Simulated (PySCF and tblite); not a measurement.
Values are calculated unless marked as measured or tabulated.
System: C5H4O2, numbered as in [O:1]=[CH:2][c:3]1[cH:4][cH:5][cH:6][o:7]1.

Geometries: B3LYP-D3(BJ)/def2-SVP; energies: BP86/pcSseg-1 + D3(BJ), IEF-PCM chloroform; zero-point and thermal terms from GFN2-xTB harmonic modes (soft modes blended into free rotors). Rate constants are transition-state-theory values, counting equivalent paths, without tunnelling. Run with tblite and PySCF.

(1) What barrier does the rotation about the C3–C2 bond (torsion C4–C3–C2–O1 from 0° to 180°, rising) meet, and how fast is it at 298 K?

## Answers

(1) The electronic barrier is 14.1 kcal/mol and ΔG‡(298 K) 14.0 kcal/mol, over a C1 saddle with an imaginary mode of 200i cm⁻¹ (GFN2-xTB). With 2 equivalent paths, k is 728 s⁻¹, a mean lifetime of the start of 1.4 ms against this motion. The end lies 0.5 kcal/mol above the start in free energy.

Timing: the calculation behind this (11 atoms in its input) took 2 min of wall time on one thread of Arm Neoverse V1, with a peak memory of 0.62 GiB. The host was shared with other jobs, which can slow a run.
